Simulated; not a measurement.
Results of a calculation; reference values are marked as such.
Species: Sg-. Configuration: [Rn] 5f14 6d5 7s2.

Code: a radial shooting solver on a logarithmic mesh with Libxc functionals. Model: scalar-relativistic Kohn-Sham, PBEsol, spin-unpolarised, spherical densities, finite nucleus; Fermi nuclear charge, rms radius 5.97 fm (estimated from 0.836 A^(1/3) + 0.57 fm); hard spherical wall at 3 bohr.

Energy parts (eV):
part                       energy
total                 -1100464.33
kinetic                1394464.24
electron-nucleus      -2881493.06
Hartree                 403086.76
exchange-correlation    -16522.27

Orbitals (lengths in bohr, moments of r in powers of bohr; <r^-3> diverges for s and p1/2; r(max) is where P^2 peaks):
\begin{tabular}{lrrrrr}
orbital & occ. & eigenvalue (eV) & <r^-3> & r(max) & <1/r> \\ \hline
1s & 2 & -165611.5 & - & 0.006079 & 163.1 \\
2s & 2 & -32797.20 & - & 0.03814 & 38.55 \\
2p & 6 & -25561.59 & 89180 & 0.03433 & 29.09 \\
3s & 2 & -8618.510 & - & 0.1094 & 13.93 \\
3p & 6 & -6670.168 & 22910 & 0.1161 & 11.35 \\
3d & 10 & -5342.590 & 2178 & 0.09577 & 10.31 \\
4s & 2 & -2350.410 & - & 0.2425 & 6.107 \\
4p & 6 & -1718.205 & 6478 & 0.2668 & 5.113 \\
4d & 10 & -1212.448 & 575.9 & 0.2693 & 4.595 \\
4f & 14 & -721.2556 & 134.5 & 0.2282 & 4.249 \\
5s & 2 & -542.5078 & - & 0.4874 & 2.865 \\
5p & 6 & -335.7234 & 1763 & 0.5517 & 2.389 \\
5d & 10 & -157.1289 & 134.5 & 0.6107 & 2.021 \\
6s & 2 & -56.1473 & - & 1.002 & 1.227 \\
6p & 6 & -7.7581 & 275.4 & 1.238 & 0.9304 \\
5f & 14 & 5.5864 & 19.25 & 0.7055 & 1.501 \\
6d & 5 & 31.2643 & 14.94 & 1.677 & 0.7120 \\
7s & 2 & 36.8222 & - & 2.066 & 0.6915 \\
7p & 0 & 62.5792 & 225.0 & 2.237 & 0.7373 \\
6f & 0 & 68.4844 & 4.614 & 2.083 & 0.6804 \\
7d & 0 & 100.5773 & 28.03 & 2.375 & 0.7981 \\
\end{tabular}

The highest occupied level is 7s at 36.822 eV. The density falls to 0.001 e/bohr^3 at r = 2.91 bohr. Summed over all electrons, <r^2> = 62.82 bohr^2, which gives a Langevin (diamagnetic) susceptibility term of -49.8 x 10^-6 cm^3/mol. The pressure on the wall is 1610 GPa.

Run time: the calculation behind this needed 0.16 s on one thread (processor not recorded).
